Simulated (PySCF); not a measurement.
C₂H₉FGaN (SMILES N.[CH3][Ga]([CH3])[F]), singlet, at a GFN2-xTB geometry (such geometries of metal compounds can be far from the true shape); CASSCF(6,5)/STO-3G run with PySCF.

Input for PySCF:
```python
from pyscf import gto, scf, mcscf
import numpy

mol = gto.M(
    atom='''
Ga   -0.18660819    0.03736231    0.17352300
F     0.46820834    1.65682116   -0.23733463
C     0.56786672   -0.62926791    1.93900333
H     1.54004445   -0.16722434    2.12166094
H     0.69254215   -1.71280377    1.94467995
H    -0.08329366   -0.36945303    2.77550118
C    -1.92519556   -0.32054889   -0.81658135
H    -1.96476908    0.28830469   -1.72183592
H    -2.79346050   -0.06336936   -0.20760970
H    -2.02247086   -1.36934418   -1.09997624
N     1.35561583   -0.69283637   -1.30658640
H     1.52652358   -1.66458519   -1.54554824
H     2.21463184   -0.28282688   -0.94654821
H     1.11589298   -0.17956492   -2.15195223
''',
    basis='sto-3g',
    verbose=4,
)

mf = scf.RHF(mol)
mf.kernel()
mc = mcscf.CASSCF(mf, 5, 6)
mc.fix_spin_(ss=0.0)
mc.kernel()
occ = numpy.linalg.eigvalsh(mc.fcisolver.make_rdm1(mc.ci, mc.ncas, mc.nelecas))[::-1]
ss = mc.fcisolver.spin_square(mc.ci, mc.ncas, mc.nelecas)[0]
print('natural occupations', occ.round(4), ' <S^2>', round(ss, 4))
```

The log (banner, timings and long lists left out):

```
PySCF version 2.14.0

[INPUT] verbose = 4
[INPUT] num. atoms = 14
[INPUT] num. electrons = 68
[INPUT] charge = 0
[INPUT] spin (= nelec alpha-beta = 2S) = 0
[INPUT] symmetry False subgroup None
[INPUT] Mole.unit = angstrom
[INPUT] Symbol           X                Y                Z      unit          X                Y                Z       unit  Magmom
[...]
nuclear repulsion = 396.870978095199
number of shells = 29
number of NR pGTOs = 141
number of NR cGTOs = 47
basis = sto-3g
ecp = {}

******** <class 'pyscf.scf.hf.RHF'> ********
method = RHF
initial guess = minao
damping factor = 0
level_shift factor = 0
DIIS = <class 'pyscf.scf.diis.CDIIS'>
diis_start_cycle = 1
diis_space = 8
diis_damp = 0
SCF conv_tol = 1e-09
SCF conv_tol_grad = None
SCF max_cycles = 50
direct_scf = True
direct_scf_tol = 1e-13
Set gradient conv threshold to 3.16228e-05
Initial guess from minao.
init E= -2130.13650662257
[...]
cycle= 1 E= -2132.52826375389  delta_E= -2.39  |g|= 0.59  |ddm|= 3.99
[...]
cycle= 2 E= -2132.72536289558  delta_E= -0.197  |g|= 0.122  |ddm|= 1.32
[...]
cycle= 3 E= -2132.73353361857  delta_E= -0.00817  |g|= 0.0354  |ddm|= 0.26
[...]
cycle= 4 E= -2132.73438773786  delta_E= -0.000854  |g|= 0.0126  |ddm|= 0.0858
[...]
cycle= 5 E= -2132.73453177576  delta_E= -0.000144  |g|= 0.00418  |ddm|= 0.0388
[...]
cycle= 6 E= -2132.73456140056  delta_E= -2.96e-05  |g|= 0.0018  |ddm|= 0.0204
[...]
cycle= 7 E= -2132.73456783081  delta_E= -6.43e-06  |g|= 0.00103  |ddm|= 0.00927
[...]
cycle= 8 E= -2132.73457080587  delta_E= -2.98e-06  |g|= 0.000356  |ddm|= 0.00884
[...]
cycle= 9 E= -2132.73457114045  delta_E= -3.35e-07  |g|= 8.75e-05  |ddm|= 0.00343
[...]
cycle= 10 E= -2132.73457115386  delta_E= -1.34e-08  |g|= 2.92e-05  |ddm|= 0.000573
[...]
cycle= 11 E= -2132.73457115532  delta_E= -1.46e-09  |g|= 1.15e-05  |ddm|= 0.000166
[...]
cycle= 12 E= -2132.73457115558  delta_E= -2.61e-10  |g|= 6.34e-06  |ddm|= 6.1e-05
[...]
Extra cycle  E= -2132.73457115563  delta_E= -5.14e-11  |g|= 4.58e-06  |ddm|= 2.04e-05
converged SCF energy = -2132.73457115563

******** <class 'pyscf.mcscf.mc1step.CASSCF'> ********
CAS (3e+3e, 5o), ncore = 31, nvir = 11
max_cycle_macro = 50
max_cycle_micro = 4
conv_tol = 1e-07
conv_tol_grad = None
orbital rotation max_stepsize = 0.02
orbital rotation threshold for CI restart = 0.01
augmented hessian ah_max_cycle = 30
augmented hessian ah_conv_tol = 1e-12
augmented hessian ah_linear dependence = 1e-14
augmented hessian ah_level shift = 1e-08
augmented hessian ah_start_tol = 2.5
augmented hessian ah_start_cycle = 3
augmented hessian ah_grad_trust_region = 3
kf_trust_region = 3
kf_interval = 4
ci_response_space = 4
ci_grad_trust_region = 3
with_dep4 0
natorb = False
canonicalization = True
sorting_mo_energy = False
ao2mo_level = 2
internal_rotation = False
******** <class 'pyscf.fci.addons.SpinPenaltyFCISolver'> ********
max. cycles = 50
conv_tol = 1e-08
davidson only = True
linear dependence = 1e-12
level shift = 0.001
max iter space = 12
nroots = 1
pspace_size = 400
spin = None
CASCI E = -2132.73984436086  S^2 = 0.0000000
Set conv_tol_grad to 0.000316228
macro iter   1 ( 21 JK    4 micro), CASSCF E = -2132.74552930415  dE = -5.68494328e-03  S^2 = 0.0000000
               |grad[o]|=0.0358  |grad[c]|=0.0779  |ddm|=0.105  |maxRot[o]|=0.213
macro iter   2 ( 21 JK    4 micro), CASSCF E = -2132.75017393172  dE = -4.64462757e-03  S^2 = 0.0000000
               |grad[o]|=0.043  |grad[c]|=0.0153  |ddm|=0.0493  |maxRot[o]|=0.197
macro iter   3 ( 21 JK    4 micro), CASSCF E = -2132.75245667782  dE = -2.28274610e-03  S^2 = 0.0000000
               |grad[o]|=0.0436  |grad[c]|=0.00849  |ddm|=0.0279  |maxRot[o]|=0.0966
macro iter   4 ( 21 JK    4 micro), CASSCF E = -2132.75328109433  dE = -8.24416508e-04  S^2 = 0.0000000
               |grad[o]|=0.0325  |grad[c]|=0.00877  |ddm|=0.0167  |maxRot[o]|=0.0541
macro iter   5 ( 21 JK    4 micro), CASSCF E = -2132.75346193592  dE = -1.80841592e-04  S^2 = 0.0000000
               |grad[o]|=0.0178  |grad[c]|=0.0126  |ddm|=0.0127  |maxRot[o]|=0.0621
macro iter   6 ( 17 JK    4 micro), CASSCF E = -2132.75354454483  dE = -8.26089104e-05  S^2 = 0.0000000
               |grad[o]|=0.0116  |grad[c]|=0.0506  |ddm|=0.00548  |maxRot[o]|=0.112
macro iter   7 ( 17 JK    4 micro), CASSCF E = -2132.75362298067  dE = -7.84358349e-05  S^2 = 0.0000000
               |grad[o]|=0.00867  |grad[c]|=0.0408  |ddm|=0.0048  |maxRot[o]|=0.0988
macro iter   8 (  7 JK    2 micro), CASSCF E = -2132.75371339840  dE = -9.04177341e-05  S^2 = 0.0000000
               |grad[o]|=0.0058  |grad[c]|=0.012  |ddm|=0.00697  |maxRot[o]|=0.0581
macro iter   9 ( 17 JK    4 micro), CASSCF E = -2132.75371380012  dE = -4.01718808e-07  S^2 = 0.0000000
               |grad[o]|=0.00341  |grad[c]|=0.032  |ddm|=0.000651  |maxRot[o]|=0.0955
macro iter  10 ( 17 JK    4 micro), CASSCF E = -2132.75370669154  dE =  7.10858012e-06  S^2 = 0.0000000
               |grad[o]|=0.00401  |grad[c]|=0.0485  |ddm|=0.00148  |maxRot[o]|=0.126
macro iter  11 ( 21 JK    4 micro), CASSCF E = -2132.75370721882  dE = -5.27281827e-07  S^2 = 0.0000000
               |grad[o]|=0.00383  |grad[c]|=0.00368  |ddm|=0.000316  |maxRot[o]|=0.0662
macro iter  12 ( 17 JK    4 micro), CASSCF E = -2132.75370768157  dE = -4.62746812e-07  S^2 = 0.0000000
               |grad[o]|=0.00371  |grad[c]|=0.0128  |ddm|=0.000695  |maxRot[o]|=0.0705
macro iter  13 ( 17 JK    4 micro), CASSCF E = -2132.75370240046  dE =  5.28111241e-06  S^2 = 0.0000000
               |grad[o]|=0.00393  |grad[c]|=0.0296  |ddm|=0.00151  |maxRot[o]|=0.0968
macro iter  14 ( 17 JK    4 micro), CASSCF E = -2132.75370566368  dE = -3.26322515e-06  S^2 = 0.0000000
               |grad[o]|=0.0044  |grad[c]|=0.00347  |ddm|=0.000326  |maxRot[o]|=0.0268
macro iter  15 ( 17 JK    4 micro), CASSCF E = -2132.75370888203  dE = -3.21834386e-06  S^2 = 0.0000000
               |grad[o]|=0.00421  |grad[c]|=0.00661  |ddm|=0.000359  |maxRot[o]|=0.0556
[...]
               |grad[o]|=0.0021  |grad[c]|=0.00588  |ddm|=0.000148  |maxRot[o]|=0.0633
macro iter  22 (  7 JK    2 micro), CASSCF E = -2132.75373225038  dE = -7.67810752e-06  S^2 = 0.0000000
               |grad[o]|=0.00199  |grad[c]|=0.0118  |ddm|=0.000147  |maxRot[o]|=0.0665
macro iter  23 (  7 JK    2 micro), CASSCF E = -2132.75374338928  dE = -1.11389058e-05  S^2 = 0.0000000
               |grad[o]|=0.00191  |grad[c]|=0.018  |ddm|=0.000166  |maxRot[o]|=0.0682
macro iter  24 (  7 JK    2 micro), CASSCF E = -2132.75376029506  dE = -1.69057803e-05  S^2 = 0.0000000
               |grad[o]|=0.00181  |grad[c]|=0.0231  |ddm|=0.000204  |maxRot[o]|=0.069
macro iter  25 (  7 JK    2 micro), CASSCF E = -2132.75378661841  dE = -2.63233469e-05  S^2 = 0.0000000
               |grad[o]|=0.00174  |grad[c]|=0.0263  |ddm|=0.000259  |maxRot[o]|=0.0695
macro iter  26 (  7 JK    2 micro), CASSCF E = -2132.75382880850  dE = -4.21900909e-05  S^2 = 0.0000000
               |grad[o]|=0.00169  |grad[c]|=0.0269  |ddm|=0.000347  |maxRot[o]|=0.0697
macro iter  27 (  7 JK    2 micro), CASSCF E = -2132.75389876907  dE = -6.99605685e-05  S^2 = 0.0000000
               |grad[o]|=0.00169  |grad[c]|=0.0247  |ddm|=0.000493  |maxRot[o]|=0.0698
macro iter  28 (  7 JK    2 micro), CASSCF E = -2132.75402034900  dE = -1.21579927e-04  S^2 = 0.0000000
               |grad[o]|=0.0018  |grad[c]|=0.0199  |ddm|=0.000751  |maxRot[o]|=0.0698
macro iter  29 (  7 JK    2 micro), CASSCF E = -2132.75424647471  dE = -2.26125716e-04  S^2 = 0.0000000
               |grad[o]|=0.00207  |grad[c]|=0.0135  |ddm|=0.00135  |maxRot[o]|=0.0698
macro iter  30 (  7 JK    2 micro), CASSCF E = -2132.75470970836  dE = -4.63233644e-04  S^2 = 0.0000000
               |grad[o]|=0.00276  |grad[c]|=0.0079  |ddm|=0.00246  |maxRot[o]|=0.0698
macro iter  31 (  7 JK    2 micro), CASSCF E = -2132.75573985787  dE = -1.03014952e-03  S^2 = 0.0000000
               |grad[o]|=0.00464  |grad[c]|=0.00814  |ddm|=0.00472  |maxRot[o]|=0.0699
macro iter  32 ( 17 JK    4 micro), CASSCF E = -2132.75664183173  dE = -9.01973861e-04  S^2 = 0.0000000
               |grad[o]|=0.0095  |grad[c]|=0.0445  |ddm|=0.00974  |maxRot[o]|=0.129
macro iter  33 ( 17 JK    4 micro), CASSCF E = -2132.75832736809  dE = -1.68553636e-03  S^2 = 0.0000000
               |grad[o]|=0.0137  |grad[c]|=0.017  |ddm|= 0.01  |maxRot[o]|=0.0722
macro iter  34 ( 21 JK    4 micro), CASSCF E = -2132.75859624210  dE = -2.68874001e-04  S^2 = 0.0000000
               |grad[o]|=0.00736  |grad[c]|=0.00691  |ddm|=0.0133  |maxRot[o]|=0.0387
macro iter  35 ( 21 JK    4 micro), CASSCF E = -2132.75857822561  dE =  1.80164811e-05  S^2 = 0.0000000
               |grad[o]|=0.00972  |grad[c]|=0.00788  |ddm|=0.00447  |maxRot[o]|=0.0115
macro iter  36 ( 21 JK    4 micro), CASSCF E = -2132.75864786775  dE = -6.96421362e-05  S^2 = 0.0000000
               |grad[o]|=0.0058  |grad[c]|=0.00156  |ddm|=0.00158  |maxRot[o]|=0.025
macro iter  37 ( 21 JK    4 micro), CASSCF E = -2132.75865337017  dE = -5.50241703e-06  S^2 = 0.0000000
               |grad[o]|=0.00263  |grad[c]|=0.00317  |ddm|=0.00182  |maxRot[o]|=0.00733
macro iter  38 ( 21 JK    4 micro), CASSCF E = -2132.75873516895  dE = -8.17987793e-05  S^2 = 0.0000000
               |grad[o]|=0.00229  |grad[c]|=0.00146  |ddm|=0.00268  |maxRot[o]|=0.0247
macro iter  39 ( 21 JK    4 micro), CASSCF E = -2132.75878207598  dE = -4.69070346e-05  S^2 = 0.0000000
               |grad[o]|=0.00391  |grad[c]|=0.00595  |ddm|=0.0223  |maxRot[o]|=0.0262
macro iter  40 ( 21 JK    4 micro), CASSCF E = -2132.75878625851  dE = -4.18252603e-06  S^2 = 0.0000000
               |grad[o]|=0.00864  |grad[c]|=0.0048  |ddm|=0.0154  |maxRot[o]|=0.00661
macro iter  41 ( 21 JK    4 micro), CASSCF E = -2132.75878306841  dE =  3.19010223e-06  S^2 = 0.0000000
               |grad[o]|=0.00723  |grad[c]|=0.00547  |ddm|=0.019  |maxRot[o]|=0.0123
macro iter  42 ( 21 JK    4 micro), CASSCF E = -2132.75885348948  dE = -7.04210765e-05  S^2 = 0.0000000
               |grad[o]|=0.00627  |grad[c]|=0.000717  |ddm|=0.0015  |maxRot[o]|=0.0462
macro iter  43 ( 11 JK    2 micro), CASSCF E = -2132.75898690503  dE = -1.33415549e-04  S^2 = 0.0000000
               |grad[o]|=0.0042  |grad[c]|=0.00363  |ddm|=0.0224  |maxRot[o]|=0.0569
macro iter  44 ( 21 JK    4 micro), CASSCF E = -2132.75897728813  dE =  9.61689875e-06  S^2 = 0.0000000
               |grad[o]|=0.00591  |grad[c]|=0.00399  |ddm|=0.0055  |maxRot[o]|=0.0104
macro iter  45 ( 21 JK    4 micro), CASSCF E = -2132.75907399893  dE = -9.67107999e-05  S^2 = 0.0000000
               |grad[o]|=0.00465  |grad[c]|=0.00151  |ddm|=0.00815  |maxRot[o]|=0.0352
macro iter  46 ( 21 JK    4 micro), CASSCF E = -2132.75933663555  dE = -2.62636619e-04  S^2 = 0.0000000
               |grad[o]|=0.00454  |grad[c]|=0.00359  |ddm|=0.00674  |maxRot[o]|=0.0749
macro iter  47 ( 21 JK    4 micro), CASSCF E = -2132.75936938918  dE = -3.27536331e-05  S^2 = 0.0000000
               |grad[o]|=0.00447  |grad[c]|=0.00453  |ddm|=0.0087  |maxRot[o]|=0.00736
macro iter  48 ( 21 JK    4 micro), CASSCF E = -2132.75938985630  dE = -2.04671164e-05  S^2 = 0.0000000
               |grad[o]|=0.00351  |grad[c]|=0.00547  |ddm|=0.0105  |maxRot[o]|=0.00632
macro iter  49 ( 21 JK    4 micro), CASSCF E = -2132.75940479930  dE = -1.49429961e-05  S^2 = 0.0000000
               |grad[o]|=0.00305  |grad[c]|=0.00612  |ddm|=0.0117  |maxRot[o]|=0.00628
macro iter  50 ( 21 JK    4 micro), CASSCF E = -2132.75941466389  dE = -9.86459418e-06  S^2 = 0.0000000
               |grad[o]|=0.00293  |grad[c]|=0.00643  |ddm|=0.0122  |maxRot[o]|=0.00557
1-step CASSCF not converged,  50 macro (796 JK 170 micro) steps
CASSCF canonicalization
Density matrix diagonal elements [1.98856108 1.92201686 1.95622724 0.07625786 0.05693696]
CASSCF energy = -2132.75941466389
CASCI E = -2132.75941466389  E(CI) = -12.2464854558903  S^2 = 0.0000000
natural occupations [1.989  1.965  1.9523 0.0536 0.0401]  <S^2> 0.0
```

Convergence was not reached.
